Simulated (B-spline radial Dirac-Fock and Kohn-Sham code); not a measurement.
## How the binding energies of Es⁸⁴⁺ add up

System: the Es⁸⁴⁺ ion, [Ne] 3s2 3p3; nuclear rms radius 5.8505 fm (A = 252).

Calculated with a radial finite-basis atomic code, using Dirac-Fock ΔSCF + Breit + QED. Correlation and solid-state effects are left out. Energies are counted from the vacuum level. Subshells whose hole state is unreliable or did not converge are left out.

All terms are in eV, carry their sign (relaxation lowers the binding energy) and add up to the binding energy; ⟨r⟩ is the mean radius of the orbital in the initial state.

```csv
subshell,−ε (Koopmans),relaxation,Gaunt,retardation,QED,binding energy,⟨r⟩ (bohr)
K,147847.5,-39.18,-673.96,62.24,-334.85,146861.8,0.012
L1,35009.3,-7.32,-83.62,6.25,-59.78,34864.8,0.050
L3,28501.9,-7.05,-80.12,19.70,-9.03,28425.4,0.051
M1,13966.6,-0.78,-21.84,2.37,-16.04,13930.3,0.124
"M2,3",12647.5,-0.79,-25.48,5.21,-3.07,12623.3,0.131
```

For the deepest level, K (1s), the Breit terms make up -0.417 % of the binding energy, QED -0.228 % and orbital relaxation -0.027 %.

Going to the tabulated ground configuration of the next ion removes an electron from M2,3 (3p), computed at 12623.3 eV. NIST lists 12110 ± 200 eV as the ionisation energy of this species (theoretical), -513.35 eV from the computed value. Where a p, d or f shell is open in either ion the computed value averages over both j values and all terms, while the table refers to the lowest levels; that difference holds spin-orbit splitting (largest in heavy or highly charged ions), term energies where several electrons share open shells, and correlation, and it can reach 10 % or more.
